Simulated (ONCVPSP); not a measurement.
**Pseudopotential generation for Fm (Z = 100): ONCV, LDA (Perdew-Zunger), scalar-relativistic.**

Input for ONCVPSP 4.0.1:

```
# ATOM AND REFERENCE CONFIGURATION
# atsym  z   nc   nv     iexc    psfile
  Fm 100.00   13    4        3      upf
#
#   n    l    f
    1    0    2.00
    2    0    2.00
    2    1    6.00
    3    0    2.00
    3    1    6.00
    3    2   10.00
    4    0    2.00
    4    1    6.00
    4    2   10.00
    4    3   14.00
    5    0    2.00
    5    1    6.00
    5    2   10.00
    5    3   12.00
    6    0    2.00
    6    1    6.00
    7    0    2.00
#
# PSEUDOPOTENTIAL AND OPTIMIZATION
# lmax
    3
#
#   l,   rc,      ep,       ncon, nbas, qcut
    0    2.10    0.00    3    8    6.30
    1    1.55    0.00    3    6    6.20
    2    2.20    0.36    4    8    4.30
    3    1.30    0.00    4    8   10.60
#
# LOCAL POTENTIAL
# lloc, lpopt,  rc(5),   dvloc0
    3    5    1.30    0.00
#
# VANDERBILT-KLEINMAN-BYLANDER PROJECTORs
# l, nproj, debl
    0    2    3.90
    1    2    3.80
    2    2    2.40
    3    0    2.60
#
# MODEL CORE CHARGE
# icmod, fcfact, rcfact
    3    2.50    1.25
#
# LOG DERIVATIVE ANALYSIS
# epsh1, epsh2, depsh
   -4.00    5.00    0.02
#
# OUTPUT GRID
# rlmax, drl
    6.00    0.01
#
# TEST CONFIGURATIONS
# ncnf
    4
# nvcnf
#   n    l    f
    4
    5    3   12.00
    6    0    2.00
    6    1    6.00
    7    0    1.00
#
    4
    5    3   12.00
    6    0    2.00
    6    1    6.00
    7    0    0.00
#
    4
    5    3   11.00
    6    0    2.00
    6    1    6.00
    7    0    0.00
#
    5
    5    3   11.00
    6    0    2.00
    6    1    6.00
    7    0    1.00
    6    2    1.00
#
```

Command:

```bash
oncvpsp.x < Fm.dat > Fm.out
```

The program printed (shortened: citation, most of the input echo, consistency checks and plot data are left out):

```
ONCVPSP  (Optimized Norm-Conservinng Vanderbilt PSeudopotential)
scalar-relativistic version 4.0.1

#   n    l    f        energy (Ha)
    1    0    2.00    -5.2511008E+03
    2    0    2.00    -1.0146426E+03
    2    1    6.00    -8.1359830E+02
    3    0    2.00    -2.6273694E+02
    3    1    6.00    -2.0806736E+02
    3    2   10.00    -1.6706973E+02
    4    0    2.00    -7.0000250E+01
    4    1    6.00    -5.2233120E+01
    4    2   10.00    -3.6626362E+01
    4    3   14.00    -2.0829602E+01
    5    0    2.00    -1.6078517E+01
    5    1    6.00    -1.0366076E+01
    5    2   10.00    -5.0164615E+00
    5    3   12.00    -1.8851174E-01
    6    0    2.00    -2.2180224E+00
    6    1    6.00    -9.2336060E-01
    7    0    2.00    -1.5665470E-01

Reference configufation results
  iterations    35
  all-electron total energy (Ha)   -3.47168779D+04

Begin loop to  construct optimized pseudo wave functions
and semi-local pseudopoentials for all angular momenta

Calculating optimized projector #   1

 for l=   0

    Fraction of norm inside rc  0.967816
    Optimizing pswf for qcut=   6.30 a_B^-1,  ecut=  19.86 Ha
    Residual kinetic energy error=  3.86D-07 Ha

    Energy error per electron        Cutoff
         Ha          eV             Ha
         0.01000     0.27211        9.26
         0.00100     0.02721       12.82
         0.00010     0.00272       15.29
         0.00001     0.00027       17.15

Calculating optimized projector #   2

 for l=   0

    Fraction of norm inside rc  0.068337
    Optimizing pswf for qcut=   6.30 a_B^-1,  ecut=  19.86 Ha
    Residual kinetic energy error=  3.13D-07 Ha

    Energy error per electron        Cutoff
         Ha          eV             Ha
         0.01000     0.27211        6.35
         0.00100     0.02721       11.41
         0.00010     0.00272       14.61
         0.00001     0.00027       16.87

   Wellstate for l =  1  n =  8
     eigenvalue =   2.8766
     asymptotic potential =   3.3766
     half-point radius =  3.1060

Calculating optimized projector #   1

 for l=   1

    Fraction of norm inside rc  0.502497
    Optimizing pswf for qcut=   6.20 a_B^-1,  ecut=  19.25 Ha
    Residual kinetic energy error=  3.85D-04 Ha

    Energy error per electron        Cutoff
         Ha          eV             Ha
         0.01000     0.27211       13.19
         0.00100     0.02721       17.44
         0.00010     0.00272       40.97
         0.00001     0.00027       71.98

Calculating optimized projector #   2

 for l=   1

    Fraction of norm inside rc  0.076805
    Optimizing pswf for qcut=   6.20 a_B^-1,  ecut=  19.25 Ha
    Residual kinetic energy error=  8.85D-04 Ha

    Energy error per electron        Cutoff
         Ha          eV             Ha
         0.01000     0.27211       14.31
         0.00100     0.02721       19.19
         0.00010     0.00272       34.35
         0.00001     0.00027       56.74

WARNING wellstate: moderately localized bound state found for n= 6 l=  2
WARNING scattering state with energy  0.05000000
WARNING will be used for the first projector

   Wellstate for l =  2  n =  6
     eigenvalue =   0.0500
     asymptotic potential =   0.5500
     half-point radius =  4.3162

   Wellstate for l =  2  n =  8
     eigenvalue =   2.4500
     asymptotic potential =   2.9500
     half-point radius =  4.0051

Calculating optimized projector #   1

 for l=   2

    Fraction of norm inside rc  0.397408
    Optimizing pswf for qcut=   4.30 a_B^-1,  ecut=   9.26 Ha
    Residual kinetic energy error=  2.02D-05 Ha

    Energy error per electron        Cutoff
         Ha          eV             Ha
         0.01000     0.27211        4.76
         0.00100     0.02721        6.46
         0.00010     0.00272        7.94
         0.00001     0.00027       19.04

Calculating optimized projector #   2

 for l=   2

    Fraction of norm inside rc  0.136788
    Optimizing pswf for qcut=   4.30 a_B^-1,  ecut=   9.26 Ha
    Residual kinetic energy error=  1.58D-04 Ha

    Energy error per electron        Cutoff
         Ha          eV             Ha
         0.01000     0.27211        6.23
         0.00100     0.02721        7.37
         0.00010     0.00272       14.88
         0.00001     0.00027       50.28

Calculating optimized projector #   1

 for l=   3

    Fraction of norm inside rc  0.718750
    Optimizing pswf for qcut=  10.59 a_B^-1,  ecut=  56.06 Ha
    Residual kinetic energy error=  9.44D-04 Ha

    Energy error per electron        Cutoff
         Ha          eV             Ha
         0.01000     0.27211       47.80
         0.00100     0.02721       56.61
         0.00010     0.00272      147.17
         0.00001     0.00027      181.67

Construct Vanderbilt / Kleinmman-Bylander projectors

B matrix Hermiticity error, ll=   0
   1   2    2.4046E-04

  Orthonormal projector coefficients  1.7535E+01  1.6339E+00

B matrix Hermiticity error, ll=   1
   1   2   -5.7375E-04

  Orthonormal projector coefficients  1.6993E+01  1.7985E+00

B matrix Hermiticity error, ll=   2
   1   2   -1.9487E-04

  Orthonormal projector coefficients  9.8923E+00  6.2499E-01

Model core correction analysis
  based on d2Exc/dn_idn_j

d2excae - all-electron derivatives

   -1.460301D-02   -1.381259D-02   -1.021876D-02   -1.874965D-03
   -1.381250D-02   -1.928511D-02   -1.540074D-02   -1.358401D-03
   -1.021864D-02   -1.540069D-02   -1.759712D-02   -3.862869D-03
   -1.874662D-03   -1.358367D-03   -3.862366D-03   -2.381229D-02

d2excps - pseudofunction derivatives with no core correction

   -2.616829D-02   -2.223593D-02   -1.355918D-02   -2.418703D-03
   -2.223595D-02   -2.319254D-02   -1.632420D-02   -1.706163D-03
   -1.355943D-02   -1.632466D-02   -1.912804D-02   -3.918467D-03
   -2.418417D-03   -1.706184D-03   -3.917944D-03   -2.384049D-02

rms 2nd derivative error    4.459124E-03

rmatch, rhocmatch    0.8849   23.1042

Teter function model core charge with specified parameters

d2excps - pseudofunction derivatives with core correction

   -2.145688D-02   -1.870181D-02   -1.260598D-02   -2.169299D-03
   -1.870181D-02   -1.924569D-02   -1.550549D-02   -1.425933D-03
   -1.260620D-02   -1.550592D-02   -1.873363D-02   -3.872806D-03
   -2.169001D-03   -1.425898D-03   -3.872283D-03   -2.381956D-02

rms 2nd derivative error    2.594254E-03

Pseudoatom total energy -161.952270

Diagnostic tests using Vanderbilt-Kleinman-Bylander pseudopotentials
  1 or more projectors used as specified by nproj input data

   l    rcore       rmatch      e in        delta e   norm test  slope test

   0   2.1066785   2.1706418  -2.2180224   0.0000063   1.0002378   1.0002274
   0   2.1066785   2.1706418  -0.1566547   0.0000028   1.0000357   1.0000171

   1   1.5527490   1.5998938  -0.9233606   0.0000345   1.0000814   1.0002246
   1   1.5527490   1.5998938   2.8766394   0.0000134   1.0002308   1.0002308

   2   2.2099483   2.2770471   0.0500000   0.0000022   1.0000714   1.0000714
   2   2.2099483   2.2770471   2.4500000   0.0000240   1.0004087   1.0004087

   3   1.3054487   1.3450849  -0.1885117   0.0000070   1.0000041   0.9999918

 Testing for bound ghosts
   n   l    E NL Schr. Eq   E Basis Diag.   E Cutoff

       0                       -5.679515     59.73  WARNING - GHOST(-)
   1   0       -2.218016       -2.216613     59.73
   2   0       -0.156652       -0.128272     59.73

   2   1       -0.923326       -0.921741     63.74

   3   2       -0.024754       -0.001505     70.30

 Testing for highly-localized positive-energy ghosts
       l    <radius>/rc     E Basis Diag.   E Cutoff

       1        0.304817        1.517365     63.74  WARNING - GHOST(+)

       2        0.358860        3.942979     70.30  WARNING - GHOST(+)

Test configuration 0

   n   l     f        eae           eps        diff
   1   0  2.0000-5251.10077487
   2   0  2.0000-1014.64257896
   2   1  6.0000 -813.59830217
   3   0  2.0000 -262.73693851
   3   1  6.0000 -208.06736074
   3   2 10.0000 -167.06972831
   4   0  2.0000  -70.00025030
   4   1  6.0000  -52.23311974
   4   2 10.0000  -36.62636247
   4   3 14.0000  -20.82960243
   5   0  2.0000  -16.07851731
   5   1  6.0000  -10.36607554
   5   2 10.0000   -5.01646146
   5   3 12.0000   -0.18851174   -0.18850470    7.05D-06
   6   0  2.0000   -2.21802237   -2.21801602    6.35D-06
   6   1  6.0000   -0.92336060   -0.92332611    3.45D-05
   7   0  2.0000   -0.15665470   -0.15665188    2.82D-06

    Total energies and differences
      AE_ref= -3.47168779D+04  AE_tst= -3.47168779D+04  dif=  0.00D+00
      PS_ref= -1.61952270D+02  PS_tst= -1.61952270D+02  dif=  8.53D-14
      PSP excitation error= -8.53D-14

Test configuration 1

   n   l     f        eae           eps        diff
   1   0  2.0000-5251.35508398
   2   0  2.0000-1014.89596006
   2   1  6.0000 -813.85169021
   3   0  2.0000 -262.98950081
   3   1  6.0000 -208.31991499
   3   2 10.0000 -167.32230599
   4   0  2.0000  -70.25295490
   4   1  6.0000  -52.48585124
   4   2 10.0000  -36.87909016
   4   3 14.0000  -21.08223759
   5   0  2.0000  -16.33136232
   5   1  6.0000  -10.61912642
   5   2 10.0000   -5.26989405
   5   3 12.0000   -0.44246247   -0.44265337   -1.91D-04
   6   0  2.0000   -2.47362980   -2.47338641    2.43D-04
   6   1  6.0000   -1.17808613   -1.17793091    1.55D-04
   7   0  1.0000   -0.36351267   -0.36348858    2.41D-05

    Total energies and differences
      AE_ref= -3.47168779D+04  AE_tst= -3.47166203D+04  dif=  2.58D-01
      PS_ref= -1.61952270D+02  PS_tst= -1.61694399D+02  dif=  2.58D-01
      PSP excitation error= -1.87D-04

Test configuration 2

   n   l     f        eae           eps        diff
   1   0  2.0000-5251.64710887
   2   0  2.0000-1015.18644952
   2   1  6.0000 -814.14218625
   3   0  2.0000 -263.27866305
   3   1  6.0000 -208.60906246
   3   2 10.0000 -167.61149163
   4   0  2.0000  -70.54232278
   4   1  6.0000  -52.77525653
   4   2 10.0000  -37.16848641
   4   3 14.0000  -21.37148710
   5   0  2.0000  -16.62087876
   5   1  6.0000  -10.90893802
   5   2 10.0000   -5.56025015
   5   3 12.0000   -0.73316369   -0.73375368   -5.90D-04
   6   0  2.0000   -2.76682076   -2.76631383    5.07D-04
   6   1  6.0000   -1.46885882   -1.46848532    3.73D-04

    Total energies and differences
      AE_ref= -3.47168779D+04  AE_tst= -3.47161463D+04  dif=  7.32D-01
      PS_ref= -1.61952270D+02  PS_tst= -1.61220112D+02  dif=  7.32D-01
      PSP excitation error= -4.85D-04

Test configuration 3

   n   l     f        eae           eps        diff
   1   0  2.0000-5252.23914979
   2   0  2.0000-1015.78745520
   2   1  6.0000 -814.74283161
   3   0  2.0000 -263.88897572
   3   1  6.0000 -209.21941880
   3   2 10.0000 -168.22156279
   4   0  2.0000  -71.15106980
   4   1  6.0000  -53.38359616
   4   2 10.0000  -37.77680370
   4   3 14.0000  -21.98086281
   5   0  2.0000  -17.22630073
   5   1  6.0000  -11.51077712
   5   2 10.0000   -6.15476821
   5   3 11.0000   -1.28990180   -1.29274101   -2.84D-03
   6   0  2.0000   -3.30541003   -3.31377747   -8.37D-03
   6   1  6.0000   -1.96249942   -1.96176017    7.39D-04

    Total energies and differences
      AE_ref= -3.47168779D+04  AE_tst= -3.47151383D+04  dif=  1.74D+00
      PS_ref= -1.61952270D+02  PS_tst= -1.60212226D+02  dif=  1.74D+00
      PSP excitation error= -3.84D-04

Test configuration 4

   n   l     f        eae           eps        diff
   1   0  2.0000-5251.55527106
   2   0  2.0000-1015.10448788
   2   1  6.0000 -814.05984991
   3   0  2.0000 -263.20932231
   3   1  6.0000 -208.53982609
   3   2 10.0000 -167.54165957
   4   0  2.0000  -70.47140457
   4   1  6.0000  -52.70389315
   4   2 10.0000  -37.09708585
   4   3 14.0000  -21.30148129
   5   0  2.0000  -16.54669952
   5   1  6.0000  -10.83070488
   5   2 10.0000   -5.47371965
   5   3 11.0000   -0.61062612   -0.61365799   -3.03D-03
   6   0  2.0000   -2.62242209   -2.63193349   -9.51D-03
   6   1  6.0000   -1.29188780   -1.29110399    7.84D-04
   7   0  1.0000   -0.39688044   -0.39757681   -6.96D-04
   6   2  1.0000   -0.28972625   -0.28876313    9.63D-04

    Total energies and differences
      AE_ref= -3.47168779D+04  AE_tst= -3.47163572D+04  dif=  5.21D-01
      PS_ref= -1.61952270D+02  PS_tst= -1.61431413D+02  dif=  5.21D-01
      PSP excitation error= -1.58D-04
```

Note: ghosts flagged at negative energy: s at -154.5 eV; GHOST(+) flagged for p at 41.3 eV, d at 107.3 eV. A true bound ghost makes a file unfit for plane-wave use.

The run took about 4 s on one core of a shared server CPU.
